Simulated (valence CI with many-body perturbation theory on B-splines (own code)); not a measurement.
The numbers below are computed, except where a source is named.
# Sensitivity of CI+MBPT for Md⁶⁸⁺

Level of theory: relativistic CI+MBPT: five valence electrons over a frozen Dirac-Fock core [Ar] 3d10, radial functions for each j: 6 s, 6 p, 5 d, 3 f, 1 g, with the one-electron correlation potential Σ1 (screened to all orders), the two-electron term Σ2, the three-electron term Σ3, Breit, model QED; selected single and double excitations, second order for the rest, scaled by the run's own slope (own B-spline code, finite nucleus).

No measured spectrum was set against this ion. As an estimate, large intervals hold to a few tenths of a per cent, small ones and those within an open d or f shell to about a per cent. Among the levels kept, up to 430 cm⁻¹ of a level comes from second order outside the variational space, and about a tenth of that is noise between levels of different J, which matters for small intervals.

The reference run has the lowest level (4s^2 4p1/2^2 4p3/2) J=3/2 and an ionisation energy of 4975.78 eV. Its largest variational space holds 10000 state functions.

Levels are named by their leading jj configuration (3d3/2^4 stands for four electrons in 3d with j = 3/2), which in mixed levels can hold well under half, so a name can repeat and another be missing. Letters in brackets count levels of one name in rising energy.

Changed runs:
A. box radius (bohr) 1.661 → 1.18
B. selection threshold (hartree) 2e-08 → 1e-05
C. size limit of the variational space 10000 → 1500
D. scale of Σ1 1 → 0 (bad on purpose)

Excitation energies of the reference run in cm⁻¹, and shifts in cm⁻¹:

```tsv
Level	Reference	A	B	C	D
(4s^2 4p1/2^2 4d3/2) J=3/2	2054830	+1.6	-2.9	-7.1	+3344
(4s^2 4p1/2^2 4d5/2) J=5/2	2970840	+1.5	-3.7	-7.6	+1441
(4s^2 4p1/2 4p3/2^2) J=3/2	4114110	+0.9	+0.8	+1.7	-5130
(4s^2 4p1/2 4p3/2^2) J=5/2	4177800	+0.7	-0.4	-1.1	-5116
(4s^2 4p1/2 4p3/2^2) J=1/2	4266050	+1.0	+2.2	+6.1	-5134
(4s^2 4p1/2^2 4f5/2) J=5/2	5197310	+1.2	-1.7	-2.5	+2214
(4s^2 4p1/2^2 4f7/2) J=7/2	5482450	+1.4	+0.3	+4.2	+791
(4s 4p1/2^2 4p3/2^2) J=5/2	5551420	+1.0	+0.8	-1.1	-3257
(4s 4p1/2^2 4p3/2^2) J=1/2	5744890	+1.2	-1.2	-4.8	-3234
(4s 4p1/2^2 4p3/2^2) J=3/2	5759290	+1.2	-6.2	-12	-3159
(4s^2 4p1/2 4p3/2 4d3/2) J=5/2 [a]	6152970	+2.3	-0.1	-5.8	-1780
(4s^2 4p1/2 4p3/2 4d3/2) J=3/2 [a]	6165350	+2.3	-1.7	-2.7	-1803
Ionisation energy (eV)	4975.78	+0.00051	+0.0013	+0.002	-1.73
```

Run times: 5 timed runs behind this needed 23 to 31 s of wall time each (median 29 s), on one thread of Arm Neoverse V2. The hosts were shared, so the times are rough.
